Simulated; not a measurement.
The gradient vanishes at this geometry of [B(OH)2]+.

```xyz
5

B      0.0000     0.0000    -0.0001
O      1.2619     0.0000     0.0765
H      1.9208     0.0000     0.7975
O     -1.2619     0.0000    -0.0766
H     -1.9209     0.0000    -0.7973
```
Charge +1, spin multiplicity 1.

Q: Minimum or saddle, according to PBE/def2-TZVP, restricted as run?

A: First-order saddle, 309i cm⁻¹. Harmonic wavenumbers (cm⁻¹): 309i, 389, 452, 549, 573, 1058, 2058, 3677, 3698. The lowest imaginary mode moves mainly H3, H5. Stepping along it and relaxing lowers the energy by 0.88 kcal/mol: the bonds are kept, in a shape that is bent, 172° (that point against this one: sorted bond angles differing by up to 8°), and the point group is then C2 (minimum).
